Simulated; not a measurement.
Geometry optimisation, RKS B3LYP-D4/STO-3G.

Input file:

```yaml
crystal:
  periodic: [false, false, false]
  atoms:
    - { symbol: B, position_ang: [-0.4672, 0.714, -0.7764] }
    - { symbol: C, position_ang: [0.5993, 0.233, 0.1713] }
    - { symbol: B, position_ang: [-0.0517, -1.1979, 0.1702] }
    - { symbol: O, position_ang: [-0.8033, -0.6565, -0.8943] }
    - { symbol: H, position_ang: [-1.53531, -0.6177, -1.5597] }
    - { symbol: H, position_ang: [0.5644, 0.7371, 1.1683] }
    - { symbol: H, position_ang: [1.636, 0.2605, -0.2927] }
    - { symbol: H, position_ang: [-0.2143, -1.8757, 1.1049] }
basis:
  gaussian: { orbitals: STO-3G }
hamiltonian:
  xc: b3lyp
  dispersion: d4
relax:
  f_tol: 0.02
  max_steps: 50
output:
  orbitals: {}
```

Launched with:

```bash
$ dft run input.yaml --threads 1 --pin off --max-ram 2048MiB --backend cpu --events-out ev --progress --plain --runs-dir out
```

Q: Where does it end, and by what steps?

A: It converged. Limits of this set-up: minimal basis. After 11 steps the energy has fallen by 2.161 eV; H5 moved furthest, 0.53 Å.

| step | energy less start (eV) | largest force component (eV/Å) | accepted |
| --- | --- | --- | --- |
| 0 | 0.0000 | 5.616 | yes |
| 1 | -1.3531 | 1.973 | yes |
| 2 | -1.8723 | 1.237 | yes |
| 3 | -2.0624 | 1.311 | yes |
| 4 | -2.0915 | 0.803 | yes |
| 5 | -2.1430 | 0.510 | yes |
| 6 | -2.1499 | 0.759 | yes |
| 7 | -2.1576 | 0.167 | yes |
| 8 | -2.1600 | 0.059 | yes |
| 9 | -2.1606 | 0.030 | yes |
| 10 | -2.1607 | 0.029 | yes |
| 11 | -2.1608 | 0.013 | yes |

```xyz
8
Properties=species:S:1:pos:R:3
B -0.580 0.898 -0.636
C 0.702 0.263 0.315
B -0.073 -1.034 0.154
O -0.691 -0.672 -1.107
H -1.533 -1.129 -1.440
H 0.966 0.642 1.308
H 1.546 0.418 -0.376
H -0.609 -1.790 0.873
```

The run took 14 s on 1 thread of Arm Neoverse V2 (shared host), peak memory 0.11 GiB.
